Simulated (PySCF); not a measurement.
# Vertical excitation energies

Compound: C3H4F3NSi.
Structure used (GFN2-xTB), in Å, numbered top down from 1:
```
atom  x, y, z in Å
N1     0.4248    3.0123    0.9217
C2     0.3927    1.9939    0.3996
Si3    0.3495    0.3275   -0.4474
C4     1.1348   -0.9887    0.7049
F5     2.4880   -0.7601    0.8243
C6    -1.5448   -0.1110   -0.5881
F7    -1.7649   -1.3978   -0.1930
F8    -1.9371   -0.0437   -1.8880
H9     0.9449    0.4175   -1.7757
H10    1.0235   -2.0030    0.3082
H11    0.7247   -0.9697    1.7206
H12   -2.2349    0.5221   -0.0129
```

Level of theory: TDDFT B3LYP/def2-SVPD, vertical, gas phase, core orbitals frozen in the response in PySCF 2.14.0, density-fitted response routines.

Question: List the vertical singlet excitations with oscillator strengths and describe the spectrum.

Answer: 

```csv
state,E (eV),E (kJ/mol),λ (nm),f,"main configurations (H = HOMO, L = LUMO)"
S1,6.63,639,187.1,0.030,"H→L (58%), H→L+1 (31%)"
S2,6.71,647,184.8,0.032,"H→L+1 (49%), H→L (34%)"
S3,7.01,676,177.0,0.030,"H-1→L (60%), H-3→L (16%), H→L+1 (14%)"
S4,7.36,710,168.5,0.026,"H-1→L+1 (43%), H-4→L (19%), H-4→L+1 (10%)"
S5,7.39,713,167.7,0.0034,"H-3→L (30%), H-4→L+1 (18%), H→L+2 (10%)"
S6,7.59,733,163.3,0.029,H→L+2 (74%)
S7,7.63,736,162.5,0.012,"H-4→L (25%), H-3→L (18%), H-3→L+1 (16%)"
S8,7.71,744,160.8,0.014,"H-4→L+1 (26%), H-1→L+1 (24%), H-3→L+1 (18%)"
```

Triplets, Tamm–Dancoff:

```tsv
state	E (eV)	λ (nm)	main configurations (H = HOMO, L = LUMO)
T1	5.80	213.8	H→L (42%), H-4→L (22%), H-3→L+1 (8%)
T2	6.19	200.2	H→L (36%), H-1→L+1 (26%), H-3→L+1 (20%)
T3	6.25	198.4	H→L+1 (44%), H-1→L (18%), H-4→L+1 (12%)
```

The lowest singlet comes at 187 nm (639 kJ/mol) in the vacuum ultraviolet; it is weak; its leading configuration is HOMO→LUMO (58%). The strongest level in the table is S2 at 6.71 eV (185 nm, f = 0.032). Löwdin shares by element: HOMO fluorine 29% or more, carbon 17% or more, silicon 15% (atoms not listed hold the other 39%); LUMO carbon 33% or more, nitrogen 23%, silicon 23% (atoms not listed hold the other 21%). The listed states span 1.08 eV, and the widest gap between neighbours is 0.35 eV (S3 to S4). The oscillator strengths of these states sum to 0.177; summed over the whole spectrum of an exact calculation they would give the number of electrons, 70 (Thomas–Reiche–Kuhn). Weighted by f, the mean energy of these states is 7.14 eV. Singlets were solved by full linear response, triplets in the Tamm–Dancoff approximation.

Hardware: one thread, Intel Xeon at 2.50 GHz (x86_64), on a shared host. Cost: 85 s wall, 0.84 GiB resident at most.

One conformer stands for the species.
